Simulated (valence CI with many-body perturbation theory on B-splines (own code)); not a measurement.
Values are calculated unless marked as measured or tabulated.
# Ts¹¹²⁺: magnetic and hyperfine properties of the levels

Level of theory: relativistic CI+MBPT: three valence electrons over a frozen Dirac-Fock core [He], a basis of 11 s, 11 p, 9 d, 7 f, 5 g, 2 h, 1 i functions for each j, with the one-electron correlation potential Σ1, the two-electron term Σ2, the three-electron term Σ3, Breit, model QED; selected CI, second order for the rest (own B-spline code, finite nucleus).

No measured spectrum was set against this ion. As an estimate, large intervals hold to a few tenths of a per cent, small ones and those within an open d or f shell to about a per cent. The start configuration was taken from a lighter ion of the sequence.

A/g_I is the dipole constant over the nuclear g factor μ/I (μ in nuclear magnetons, uniformly magnetised nucleus), B/Q the quadrupole constant per barn. Both hold the static response of the core; the bare values leave it out. Large factors of s and p1/2 electrons are usually good to 5 to 10 %; those of open d and f shells near neutrality can be off by tens of per cent, and small factors of p3/2, d and f electrons come from cancelling terms and can be off by a factor of two or in sign, in half-filled shells by more. B is blank for J = 1/2, where it vanishes, and for nearly pure S terms. Energies count from the lowest level.

Levels are named by their leading jj configuration (3d3/2^4 stands for four electrons in 3d with j = 3/2), which in mixed levels can hold well under half, so a name can repeat and another be missing. Letters in brackets count levels of one name in rising energy.

```csv
Level,E (Ry),g,A/g_I (MHz),A/g_I bare,B/Q (MHz/b),B/Q bare
(2s^2 2p1/2) J=1/2,0.0,0.503,1.70e+08,1.70e+08,,
(2s 2p1/2^2) J=1/2,31.4,1.859,3.72e+08,3.68e+08,,
(2s^2 2p3/2) J=3/2,1085.4,1.237,3980000,4050000,9010000,9020000
(2s 2p1/2 2p3/2) J=3/2 [a],1100.7,1.553,7.37e+07,7.29e+07,6860000,6870000
(2s 2p1/2 2p3/2) J=5/2,1102.7,1.214,1.11e+08,1.11e+08,8560000,8570000
(2s 2p1/2 2p3/2) J=3/2 [b],1115.2,0.906,5660000,6200000,4230000,4230000
(2s 2p1/2 2p3/2) J=1/2,1115.8,1.274,-1.75e+08,-1.74e+08,,
(2p1/2^2 2p3/2) J=3/2,1146.6,1.240,3760000,3960000,8850000,8860000
(2s 2p3/2^2) J=5/2,2190.1,1.357,7.84e+07,7.78e+07,420000,421000
(2s 2p3/2^2) J=1/2,2206.5,1.839,3.76e+08,3.73e+08,,
(2s 2p3/2^2) J=3/2,2206.8,1.116,-7.06e+07,-6.97e+07,-343000,-343000
(2p1/2 2p3/2^2) J=3/2,2223.3,1.384,-2.98e+07,-2.94e+07,174000,174000
(2p1/2 2p3/2^2) J=5/2,2223.8,1.091,3.73e+07,3.74e+07,-13900,-13900
(2p1/2 2p3/2^2) J=1/2,2233.4,0.503,1.71e+08,1.71e+08,,
(2s^2 3s) J=1/2,2618.6,1.934,1.11e+08,1.11e+08,,
(2s^2 3p1/2) J=1/2,2626.9,0.648,5.36e+07,5.36e+07,,
(2s 2p1/2 3s) J=1/2 [a],2632.7,2.296,2.43e+08,2.40e+08,,
(2s 2p1/2 3s) J=3/2,2634.4,1.431,2.18e+08,2.17e+08,-288000,-289000
(2s 2p1/2 3p1/2) J=1/2 [a],2638.7,0.166,1.30e+07,1.39e+07,,
(2s 2p1/2 3p1/2) J=3/2,2640.1,0.985,2.00e+08,1.99e+08,-270000,-271000
(2s 2p1/2 3s) J=1/2 [b],2642.0,0.516,1.92e+08,1.91e+08,,
(2s 2p1/2 3p1/2) J=1/2 [b],2651.3,1.807,3.80e+08,3.77e+08,,
(2p1/2^2 3s) J=1/2,2670.8,1.938,1.11e+08,1.10e+08,,
(2p1/2^2 3p1/2) J=1/2,2675.4,0.600,5.43e+07,5.43e+07,,
(2s^2 3p3/2) J=3/2,2948.1,1.291,1320000,1350000,3110000,3120000
(2s^2 3d3/2) J=3/2,2954.8,0.761,923000,934000,632000,634000
(2s 2p1/2 3p3/2) J=3/2 [a],2961.9,1.414,2.27e+07,2.24e+07,3010000,3010000
(2s 2p1/2 3p3/2) J=5/2,2963.8,1.246,1.10e+08,1.09e+08,2810000,2810000
(2s 2p1/2 3p3/2) J=3/2 [b],2965.1,1.133,5.23e+07,5.22e+07,914000,915000
(2s 2p1/2 3p3/2) J=1/2,2965.5,1.366,-1.80e+08,-1.79e+08,,
(2s 2p1/2 3d3/2) J=3/2 [a],2967.7,0.592,-2.05e+07,-2.01e+07,589000,591000
(2s 2p1/2 3d3/2) J=5/2,2969.7,0.926,1.10e+08,1.09e+08,343000,345000
(2s 2p1/2 3d3/2) J=3/2 [b],2971.1,1.036,9.44e+07,9.35e+07,350000,351000
(2s 2p1/2 3d3/2) J=1/2,2971.7,0.475,-1.81e+08,-1.80e+08,,
(2p1/2^2 3p3/2) J=3/2,2997.7,1.290,1350000,1410000,3060000,3070000
(2p1/2^2 3d3/2) J=3/2,3002.8,0.756,707000,706000,590000,592000
(2s^2 3d5/2) J=5/2,3016.8,1.161,250000,249000,555000,557000
(2s 2p1/2 3d5/2) J=5/2 [a],3029.5,1.287,2.18e+07,2.15e+07,547000,549000
(2s 2p1/2 3d5/2) J=7/2,3031.6,1.166,7.84e+07,7.79e+07,262000,263000
(2s 2p1/2 3d5/2) J=5/2 [b],3032.9,1.035,9930000,1.00e+07,625000,626000
```

Time and hardware: the run behind this needed 2.1 min on one thread of Arm Neoverse V1. The host was shared with other jobs, which can slow a run.
